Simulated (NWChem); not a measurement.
System: AlH3SF2; SMILES of its parts S.[F][AlH][F]

The following NWChem deck was run.

```
start job
memory heap 200 mb stack 900 mb global 1100 mb
geometry units angstroms noautoz
  Al     0.054490     0.776510    -0.497887
  H     -0.162525     0.960875    -2.044024
  F      1.577682     1.002850     0.163034
  F     -1.216101     1.047896     0.560477
  S      0.079570    -1.739738    -0.039415
  H      1.185305    -1.567743     0.721615
  H     -0.762932    -1.537569     1.000163
end
basis spherical
  * library 6-31g*
end
dft
  xc xcamb88 1.00 lyp 0.81 vwn_5 0.19 hfexch 1.00
  cam 0.33 cam_alpha 0.19 cam_beta 0.46
  iterations 150
  mulliken
end
task dft energy
```

NWChem printed, in part:

```
             Northwest Computational Chemistry Package (NWChem) 7.3.0
             --------------------------------------------------------

 CS  symmetry detected

                             Geometry "geometry" -> ""
                             -------------------------

 Output coordinates in angstroms (scale by  1.889725989 to convert to a.u.)

  No.       Tag          Charge          X              Y              Z
 ---- ---------------- ---------- -------------- -------------- --------------
    1 Al                  13.0000    -0.49161222     0.79973873     0.00000000
    2 H                    1.0000    -2.05486716     0.96665054     0.00000000
    3 F                    9.0000     0.37441136     1.05833687     1.41113542
    4 F                    9.0000     0.37441136     1.05833687    -1.41113542
    5 S                   16.0000    -0.00605625    -1.71154876     0.00000000
    6 H                    1.0000     0.90166074    -1.51426877     0.98413980
    7 H                    1.0000     0.90166074    -1.51426877    -0.98413980

 Effective nuclear repulsion energy (a.u.)     215.1450317699

      Symmetry information
      --------------------

 Group name             Cs
 Group number              2
 Group order               2
 No. of unique centers     5

                                 NWChem DFT Module
                                 -----------------

 Summary of "ao basis" -> "ao basis" (spherical)
 ------------------------------------------------------------------------------
       Tag                 Description            Shells   Functions and Types
 ---------------- ------------------------------  ------  ---------------------
 Al                          6-31g*                  8       18   4s3p1d
 H                           6-31g*                  2        2   2s
 F                           6-31g*                  6       14   3s2p1d
 S                           6-31g*                  8       18   4s3p1d

      Symmetry analysis of basis
      --------------------------

        a'         44
        a"         26

            General Information
            -------------------
          SCF calculation type: DFT
          Wavefunction type:  closed shell.
          No. of atoms     :     7
          No. of electrons :    50
           Alpha electrons :    25
            Beta electrons :    25
          Charge           :     0
          Spin multiplicity:     1
          Use of symmetry is: on ; symmetry adaption is: on
          Maximum number of iterations: 150
          AO basis - number of functions:    70
                     number of shells:    34
          Convergence on energy requested:  1.00D-06
          Convergence on density requested:  1.00D-05
          Convergence on gradient requested:  5.00D-04

              XC Information
              --------------
                     Hartree-Fock (Exact) Exchange  1.000
                   CAM-Becke88 Exchange Functional  1.000
                      VWN V Correlation Functional  0.190 local
              Lee-Yang-Parr Correlation Functional  0.810

           Range-Separation Parameters
           ---------------------------
           Alpha           :  0.19
           Beta            :  0.46
           Gamma           :  0.33
           Short-Range HF  :     F

             Grid Information
             ----------------
          Grid used for XC integration:  medium
          Radial quadrature: Mura-Knowles
          Angular quadrature: Lebedev.
          Tag              B.-S. Rad. Rad. Pts. Rad. Cut. Ang. Pts.
          ---              ---------- --------- --------- ---------
          Al                  1.25       88           9.0       590
          H                   0.35       45          10.0       434
          F                   0.50       49           9.0       434
          S                   1.00       88          10.0       590
          Grid pruning is: on
          Number of quadrature shells:   315
          Spatial weights used:  Erf1

      Superposition of Atomic Density Guess
      -------------------------------------

 Sum of atomic energies:        -839.55369332

      Non-variational initial energy
      ------------------------------

 Total energy =    -839.959183
 1-e energy   =   -1594.433889
 2-e energy   =     539.329674
 HOMO         =      -0.354337
 LUMO         =       0.033181

      Symmetry analysis of molecular orbitals - initial
      -------------------------------------------------

  Numbering of irreducible representations:

     1 a'          2 a"

  Orbital symmetries:

     1 a'          2 a'          3 a'          4 a"          5 a'
     6 a"          7 a'          8 a'          9 a'         10 a"
    11 a'         12 a'         13 a'         14 a"         15 a'
    16 a'         17 a"         18 a'         19 a'         20 a"
    21 a"         22 a"         23 a'         24 a'         25 a'
    26 a'         27 a"         28 a'         29 a"         30 a'
    31 a'         32 a'         33 a'         34 a'         35 a"

     ---------------------------------------------
      Total Density - Mulliken Population Analysis
     ---------------------------------------------

    Atom       Charge   Shell Charges
 -----------   ------   -------------------------------------------------------
    1 Al  13    11.70   2.00  2.00  5.97  0.64  0.61  0.21  0.11  0.16
    2 H    1     1.10   0.45  0.65
    3 F    9     9.74   2.00  0.96  3.53  1.02  2.23  0.01
    4 F    9     9.74   2.00  0.96  3.53  1.02  2.23  0.01
    5 S   16    16.30   2.00  2.00  5.98  1.30  2.99  0.56  1.43  0.04
    6 H    1     0.71   0.39  0.32
    7 H    1     0.71   0.39  0.32

   convergence    iter        energy       DeltaE   RMS-Dens  Diis-err
 ---------------- ----- ----------------- --------- --------- ---------
 d= 0,ls=0.0,diis     1   -842.0616652434 -1.06D+03  1.78D-02  1.04D+00
 d= 0,ls=0.0,diis     2   -842.0619702339 -3.05D-04  7.61D-03  1.54D+00
 d= 0,ls=0.0,diis     3   -842.1795810979 -1.18D-01  1.00D-03  5.13D-03
 d= 0,ls=0.0,diis     4   -842.1802106439 -6.30D-04  2.29D-04  3.10D-04
 d= 0,ls=0.0,diis     5   -842.1802572358 -4.66D-05  7.71D-05  6.67D-06
  Resetting Diis
 d= 0,ls=0.0,diis     6   -842.1802589991 -1.76D-06  1.58D-05  7.96D-07
 d= 0,ls=0.0,diis     7   -842.1802591421 -1.43D-07  4.47D-06  2.17D-08

         Total DFT energy =     -842.180259142137
      One electron energy =    -1597.666508613087
           Coulomb energy =      606.852816628727
    Exchange-Corr. energy =      -66.511598927711
 Nuclear repulsion energy =      215.145031769934

 Numeric. integr. density =       49.999994836492

                  Occupations of the irreducible representations
                  ----------------------------------------------

                     irrep           alpha         beta
                     --------     --------     --------
                     a'               17.0         17.0
                     a"                8.0          8.0

                       DFT Final Molecular Orbital Analysis
                       ------------------------------------

 Vector   23  Occ=2.000000D+00  E=-4.295794D-01  Symmetry=a"
              MO Center=  3.3D-01,  1.0D+00,  3.8D-14, r^2= 2.5D+00
   Bfn.  Coefficient  Atom+Function         Bfn.  Coefficient  Atom+Function
  ----- ------------  ---------------      ----- ------------  ---------------
    25     -0.324862  3 F  pz                39     -0.324862  4 F  pz
    23      0.311584  3 F  px                37     -0.311584  4 F  px
    27      0.233869  3 F  px                41     -0.233869  4 F  px
    29     -0.226524  3 F  pz                43     -0.226524  4 F  pz
    24      0.102124  3 F  py                38     -0.102124  4 F  py

 Vector   24  Occ=2.000000D+00  E=-4.059673D-01  Symmetry=a'
              MO Center= -2.4D-01, -2.9D-01,  2.8D-14, r^2= 4.2D+00
   Bfn.  Coefficient  Atom+Function         Bfn.  Coefficient  Atom+Function
  ----- ------------  ---------------      ----- ------------  ---------------
    56      0.490550  5 S  py                60      0.255914  5 S  py
    24      0.215130  3 F  py                38      0.215130  4 F  py
    52     -0.184808  5 S  py                20      0.168323  2 H  s
    28      0.157337  3 F  py                42      0.157337  4 F  py
     7     -0.149609  1 Al px                23      0.147384  3 F  px

 Vector   25  Occ=2.000000D+00  E=-3.700327D-01  Symmetry=a'
              MO Center= -1.0D+00,  2.5D-01,  1.3D-14, r^2= 3.7D+00
   Bfn.  Coefficient  Atom+Function         Bfn.  Coefficient  Atom+Function
  ----- ------------  ---------------      ----- ------------  ---------------
    56      0.384492  5 S  py                20     -0.324972  2 H  s
    19     -0.255956  2 H  s                 60      0.222658  5 S  py
     7      0.218620  1 Al px                23     -0.154529  3 F  px
    37     -0.154529  4 F  px                52     -0.143807  5 S  py
     6     -0.130988  1 Al s                 10     -0.127768  1 Al s

 Vector   26  Occ=0.000000D+00  E= 2.160973D-02  Symmetry=a"
              MO Center=  1.6D-01, -1.6D+00, -3.7D-14, r^2= 2.9D+00
   Bfn.  Coefficient  Atom+Function         Bfn.  Coefficient  Atom+Function
  ----- ------------  ---------------      ----- ------------  ---------------
    61      0.979678  5 S  pz                68     -0.940084  6 H  s
    70      0.940084  7 H  s                 57      0.435734  5 S  pz
    67     -0.197200  6 H  s                 69      0.197200  7 H  s
    53     -0.156585  5 S  pz                65      0.143090  5 S  d  1
    13      0.104627  1 Al pz                23      0.038051  3 F  px

[...]
```

Level: CAM-B3LYP/6-31G* (spherical d). Coordinates come from a PBE0/def2-SVP optimisation.
